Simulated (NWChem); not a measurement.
```
          SMILES   formula       geometry optimised at
-  -------------  --------  --------------------------
A  C/N=C\[SiH2]F  C2H6FNSi  B3LYP/6-31G* (spherical d)
B  C=C(F)[SiH2]N  C2H6FNSi  B3LYP/6-31G* (spherical d)
C    C1NC[SiH]1F  C2H6FNSi  B3LYP/6-31G* (spherical d)
D  C#CS(C)(=O)=O   C3H4O2S  B3LYP/6-31G* (spherical d)
```

### Question
Rank by dipole moment, lowest first, as NWChem gives it at Hartree-Fock/def2-SVP. Flexible species stand in one conformer each, which need not be the lowest.

### Answer
C (1.22 D), B (1.48 D), A (2.16 D), D (5.42 D)
